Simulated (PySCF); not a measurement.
C6H6O, SMILES C#CCC1=COC1.

The structure is a stationary point at B3LYP-D3(BJ)/def2-SVP. The structure was generated by enumeration, and PubChem lists no compound with its InChIKey, so it may never have been made. The values are those of a single conformer.

Two levels are set side by side: PBE/def2-TZVP (PySCF) and HF/def2-TZVP (PySCF). Same geometry, gas phase. Differences are taken from unrounded values.

```tsv
quantity	PBE
orbital gap (eV)	4.58
highest occupied level (eV)	-5.28
lowest empty level (eV)	-0.69
dipole moment (D)	1.01
mean polarisability (bohr³)	71.0
```

Task: These are the PBE values. What does HF give? (Estimate from the structure and the level; the computed values follow.)

Result: 
| quantity | HF | PBE minus HF |
|---|---|---|
| orbital gap (eV) | 12.76 | -8.17 |
| highest occupied level (eV) | -9.19 | 3.91 |
| lowest empty level (eV) | 3.57 | -4.26 |
| dipole moment (D) | 1.50 | -0.48 |
| mean polarisability (bohr³) | 66.3 | 4.7 |

PBE's occupied levels lie high since its potential decays too fast outside the molecule; exact exchange lowers them and widens the gap. Loosely held outer electrons make PBE densities more polarisable. Differences between two approximate levels are no errors against the true value.

Rough cost on one machine, each run with all the roots and properties that it gave: HF against PBE about 1/3.
